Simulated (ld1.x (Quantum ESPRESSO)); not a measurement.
**LDA (PZ) ultrasoft dataset for Ra (Z = 88), scalar-relativistic all-electron reference.**

Input for ld1.x (Quantum ESPRESSO) 7.5:

```
&input
   title='Ra', zed=88., rel=1, dft='PZ', iswitch=3,
   config='[Rn] 5f-2 6d0 7s1.5 7p0.5',
   nld=4, rlderiv=4.95, eminld=-2.0, emaxld=5.0, deld=0.02
 /
 &inputp
   pseudotype=3, tm=.true., lloc=-1, rcloc=2.75,
   nlcc=.false.,
   which_augfun='PSQ', rmatch_augfun_nc=.true.,
   file_pseudopw='Ra.UPF', file_wfcaegen='ae.wfc', file_wfcncgen='nc.wfc', file_beta='beta', file_chi='chi', file_wfcusgen='us.wfc'
 /
8
7S  1  0   1.50   0.00  2.75  3.30  0.0
7S  1  0   0.00   0.65  2.75  3.30  0.0
7P  2  1   0.50   0.00  3.15  3.90  0.0
7P  2  1   0.00   2.00  3.15  3.90  0.0
6D  3  2   0.00   0.00  3.50  4.50  0.0
6D  3  2   0.00   4.70  3.50  4.50  0.0
5F  4  3  -2.00  -0.15  3.35  4.55  0.0
5F  4  3  -2.00   0.50  3.35  4.55  0.0
 &test
   configts(1)='6d0 7s1.5 7p0.5'
 /
```

Command:

```bash
ld1.x < Ra.in > Ra.out
```

Resulting log (shortened: banner, matrices, multipoles, cross overlaps and the repeated all-electron block are left out):

```
[... start of the log left out ...]
      Problem with multipole  7  3:  7  3 l3=  6      0.0000434
      Problem with multipole  7  3:  8  3 l3=  6      0.0000153
      Problem with multipole  8  3:  8  3 l3=  4     -0.0000172
      Problem with multipole  8  3:  8  3 l3=  6     -0.0007649

     Q pseudized with Bessel functions
     Expected ecutrho=      63.4689 due to l1=  3   l2=  3

       Warning: n=1, l=0 expected 0 nodes, found 1
       Setting wfc to zero for this iteration
       (This warning will only be printed once per wavefunction)

       Zero norm: self consistency problem; state:  2 (l=  0, j=0.0)

       Warning: n=2, l=1 expected 0 nodes, found 1
       Setting wfc to zero for this iteration
       (This warning will only be printed once per wavefunction)

       Zero norm: self consistency problem; state:  3 (l=  1, j=0.0)

     ------------------- End of pseudopotential generation -------------------

     Computing logarithmic derivative in   4.97255
       Zero norm: self consistency problem; state:  2 (l=  0, j=0.0)
       Zero norm: self consistency problem; state:  3 (l=  1, j=0.0)
       Zero norm: self consistency problem; state:  2 (l=  0, j=0.0)
       Zero norm: self consistency problem; state:  3 (l=  1, j=0.0)
       Zero norm: self consistency problem; state:  2 (l=  0, j=0.0)
       Zero norm: self consistency problem; state:  3 (l=  1, j=0.0)

 %%%%%%%%%%%%%%%%%%%%%%%%%%%%%%%%%%%%%%%%%%%%%%%%%%%%%%%%%%%%%%%%%%%%%%%%%%%%%%
     Error in routine run_pseudo (1):
     Errors in PS-KS equation
 %%%%%%%%%%%%%%%%%%%%%%%%%%%%%%%%%%%%%%%%%%%%%%%%%%%%%%%%%%%%%%%%%%%%%%%%%%%%%%

     stopping ...
```

The run stopped because the pseudo-atom solver did not find the valence states with the expected number of nodes, which is the usual sign of a ghost state.

The run took about 0.71 s on one core of a shared server CPU.
